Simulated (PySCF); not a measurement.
A survey of ³¹P NMR shifts

- geometry: GFN2-xTB
- PBE0/pcSseg-1 with gauge-including orbitals
- program: PySCF 2.14
- no solvent model, non-relativistic, equivalent nuclei averaged, one conformer

Shieldings were converted by a linear fit to measured shifts: ³¹P (scatter 18.1 ppm rms vs H3PO4, solution or neat liquid). A few per cent of atoms miss by over 2 rms, more outside the fitted compound classes.

Problem. Give the ³¹P shifts of `CN1C=CN(C)P1P`, `Cc1cccpc1C(C)C`, `C=Cc1c(C)c(C)cp1C`, `CC(C)(C)c1ccccp1`.

Solution. 
```csv
compound,environment,δ (ppm)
[CH3:1][N:2]1[CH:3]=[CH:4][N:5]([CH3:6])[P:7]1[PH2:8],"P7: phosphorus bonded to 2 N, P, in a 5-membered ring",106.1
[CH3:1][N:2]1[CH:3]=[CH:4][N:5]([CH3:6])[P:7]1[PH2:8],"P8: phosphorus bonded to P, 2 H",-147.7
Cc1cccpc1C(C)C,"phosphorus bonded to 2 C, in a 6-membered ring",196.3
C=Cc1c(C)c(C)cp1C,ring phosphorus,-21.5
CC(C)(C)c1ccccp1,"phosphorus bonded to 2 C, in a 6-membered ring",188.5
```

Problem. Order these by ³¹P shift, lowest first.
A. Cc1cc(C(C)C)ccp1
B. C#CCP(CC#C)C(C)C
C. Cc1cp(C2CC2)cc1C
D. O=Cc1cc(Cl)ccp1

Solution. B (-19.7 ppm, phosphorus bonded to 3 C), C (1.9 ppm, ring phosphorus), A (181.9 ppm, phosphorus bonded to 2 C, in a 6-membered ring), D (217.2 ppm, phosphorus bonded to 2 C, in a 6-membered ring).

Run times: 8 timed runs behind this (PBE0/pcSseg-1 NMR shielding; inputs of 13 to 23 atoms) needed 49 s to 3.5 min of wall time each (median 86 s), on one thread of Arm Neoverse V1 or Arm Neoverse V2 (where recorded). Some hosts were shared with other jobs, which can slow a run.
